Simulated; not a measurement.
Reaction (redistribution): `C[SiH2][BH][ZnH]` + `B[SiH2]COC` → `B[SiH2]B[SiH2]C` + `CO[CH2][ZnH]`

Calculated with an electronic-structure code (gas phase, PBE0-D4/def2-TZVP geometries, no zero-point term in ΔE). CCSD(T)/CBS adds triple-zeta CCSD(T) − MP2 to the extrapolated MP2 energy (def2 sets, frozen cores). Scalar relativity is left out up to krypton. Each species was taken in one conformer, which may not be the lowest.

| species | CCSD(T)/CBS(def2) energy (Eh) |
| --- | --- |
| `C[SiH2][BH][ZnH]` | -2134.46081 |
| `B[SiH2]COC` | -470.49864 |
| `B[SiH2]B[SiH2]C` | -671.74448 |
| `CO[CH2][ZnH]` | -1933.21491 |

(1) Work out ΔE.

Largest T1 diagnostic among the species: 0.015.

Results:

(1) ΔE = (-671.74448) + (-1933.21491) − (-2134.46081) − (-470.49864) = 0.00006 Eh = +0.2 kJ/mol.

From PBE to PBE0 (25 % exact exchange), in def2-TZVPP and without D4, ΔE moves by +6.1 kJ/mol. The D4 term adds −3.6 kJ/mol with B3LYP and −2.2 kJ/mol with PBE0; it sums over pairs of atoms, weighted by their polarisabilities, and B3LYP, whose exchange is more repulsive, gets the larger term. In def2-TZVPP, CCSD(T) changes the Hartree–Fock value by −18.6 kJ/mol (the triples alone add −3.3 kJ/mol) and MP2 by −19.2 kJ/mol.

B3LYP here is the variant with VWN-RPA as its local correlation; programs differ in this.

Wall-clock times of runs on species here (10 to 15 atoms): PBE0-D4/def2-TZVPP single point (4 runs), 2.4 to 4 s each; PBE0-D4/def2-TZVP relaxation (4 runs), 25 to 72 s each; PBE0-D4/def2-TZVP vibrational analysis, 98 s; CCSD(T)/def2-TZVPP single point (2 runs), 4.7 to 9.3 min each. They ran on 4 threads of various AMD EPYC and Arm Neoverse processors. The hosts were shared with other jobs. The program was a development build.
